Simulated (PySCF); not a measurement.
Compound: pivaloyl fluoride, C5H9FO.
SMILES with atom numbers: `[CH3:1][C:2]([CH3:3])([CH3:4])[C:5](=[O:6])[F:7]` (hydrogens: H8, H9, H10 on C1; H11, H12, H13 on C3; H14, H15, H16 on C4)

All values: PBE0/def2-SVPD (PySCF, non-relativistic), on one gas-phase PBE0-D3(BJ)/def2-SVP geometry that isn't relaxed in the solvent. The solvent is an IEF-PCM continuum (Bondi radii, 1.10 Å for H, scaled by 1.2). Specific hydrogen bonds and non-electrostatic terms are outside this model.

Gas phase at PBE0/def2-SVPD: HOMO -8.74 eV, LUMO -0.42 eV, dipole 3.09 D.

Q: What does the continuum do to the energy, the frontier levels and the dipole at PBE0/def2-SVPD in chloroform and acetone?

A: 
| solvent | ε | E(solvent) − E(gas) (kcal/mol) | polarisation term (kcal/mol) | distortion of the solute (kcal/mol) | HOMO (eV) | LUMO (eV) | dipole (D) |
| --- | --- | --- | --- | --- | --- | --- | --- |
| chloroform | 4.711 | -3.14 | -3.51 | 0.37 | -8.81 | -0.47 | 3.69 |
| acetone | 20.49 | -4.16 | -4.83 | 0.67 | -8.84 | -0.49 | 3.89 |

The first energy column is the sum of the next two and covers electrostatics alone. From chloroform to acetone the lowering changes by a factor 1.32, Onsager's factor (ε − 1)/(2ε + 1) by 1.30 and ε itself by 4.3.

Q: Which radius a makes the point-dipole formula ΔE = −[(ε − 1)/(2ε + 1)]·μ²/a³ give the value in acetone, with the gas-phase dipole?

A: μ = 1.218 au and |ΔE| = 0.00663 Eh give a = 2.49 Å; the farthest nucleus lies 2.51 Å from the centroid of the nuclei. The formula assumes a rigid point dipole at the centre of a sphere.

Q: How does the static polarisability (PBE0/def2-SVPD, frozen core, with the continuum's full static response) change?

A: 
```
    medium  isotropic (au)  principal values (au)  ⟨r²⟩ of the electrons (bohr²)
       gas            64.2       60.4, 63.9, 68.5                          738.1
chloroform            78.6       73.5, 77.8, 84.6                          738.2
   acetone            84.6       79.1, 83.4, 91.3                          738.3
```

The isotropic value in acetone is 1.32 times the gas-phase one; no cavity-field correction is applied. ⟨r²⟩ is taken about the centre of nuclear charge.

Shape of the structure used: `[CH3:1][C:2]([CH3:3])([CH3:4])[C:5](=[O:6])[F:7]`: C1–C2–C5–O6 1°.

Timing: 3 timed runs behind this (TDDFT PBE0/def2-SVPD; inputs of 16 atoms) needed 25 to 30 s of wall time each, on one thread of Arm Neoverse V2. The hosts were shared with other jobs.
